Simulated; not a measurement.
Reactions of CH$_{3}$BClF, SMILES `BC(F)Cl`.

Computed with an electronic-structure code on PBE0-D4/def2-TZVP structures; ΔE is electronic, products minus reactants. CBS: MP2 limit from def2 TZ/QZ plus the TZ coupled-cluster correction, frozen cores. This one scheme is used for every species, atoms too. DFT in def2-TZVPP. No spin–orbit coupling; open shells (•) take unrestricted orbitals. Spin–orbit coupling would lower the free atoms: a little for B, C, Cl, F. def2 core potentials past Kr. Bonds to I are less sure, by a few kJ/mol each and by 10 to 20 or more in all where they break to atoms, as the def2 sets lack core-valence functions. Each species was taken in one conformer, which may not be the lowest. Close contacts that the SMILES don't draw, and that count in the energies: Cl···B 2.15 Å in `BC(F)Cl`; I···B 2.47 Å in `BC(Cl)I`.

```json
{"reaction": "`BC(F)Cl` → B• + C• + Cl• + F• + 3 H•", "PBE-D4 (kJ/mol)": "2489", "B2PLYP (kJ/mol)": "2381", "CCSD(T)/CBS(def2) (kJ/mol)": "2394"}
{"reaction": "`BC(F)Cl` + `C[SiH](F)P` → `BP[SiH](C)F` + `FCCl`", "PBE-D4 (kJ/mol)": "-28", "B2PLYP (kJ/mol)": "-35", "CCSD(T)/CBS(def2) (kJ/mol)": "-36"}
{"reaction": "`BC(F)Cl` + `OB(S)Cl` → `BSB(O)Cl` + `FCCl`", "PBE-D4 (kJ/mol)": "-54", "B2PLYP (kJ/mol)": "-65", "CCSD(T)/CBS(def2) (kJ/mol)": "-66"}
{"reaction": "`BC(F)Cl` + HI → `BC(Cl)I` + H–F", "PBE-D4 (kJ/mol)": "-46", "B2PLYP (kJ/mol)": "-43", "CCSD(T)/CBS(def2) (kJ/mol)": "-63"}
{"reaction": "`BC(F)Cl` → `BCl` + `[CH]F`", "PBE-D4 (kJ/mol)": "293", "B2PLYP (kJ/mol)": "256", "CCSD(T)/CBS(def2) (kJ/mol)": "257"}
{"reaction": "`BC(F)Cl` + `CB(C)CO` → `BCB(C)C` + `OC(F)Cl`", "PBE-D4 (kJ/mol)": "-67", "B2PLYP (kJ/mol)": "-76", "CCSD(T)/CBS(def2) (kJ/mol)": "-76"}
```

Largest T1 diagnostic: 0.018, for `[CH]F`.

Wall-clock times of runs on species here (2 to 15 atoms): PBE-D4/def2-TZVPP single point (14 runs), 0.2 to 4.4 s each; PBE0-D4/def2-TZVPP single point (14 runs), 0.15 to 4.8 s each; PBE0-D4/def2-TZVP relaxation (13 runs), 0.76 s to 2.5 min each; CCSD(T)/def2-TZVPP single point (14 runs), 0.25 s to 15 min each; PBE0-D4/def2-TZVP vibrational analysis (12 runs), 1.2 s to 2.9 min each. They ran on 2 to 4 threads of various Arm Neoverse and Intel Xeon processors (where recorded). Some hosts were shared with other jobs. The program was a development build.
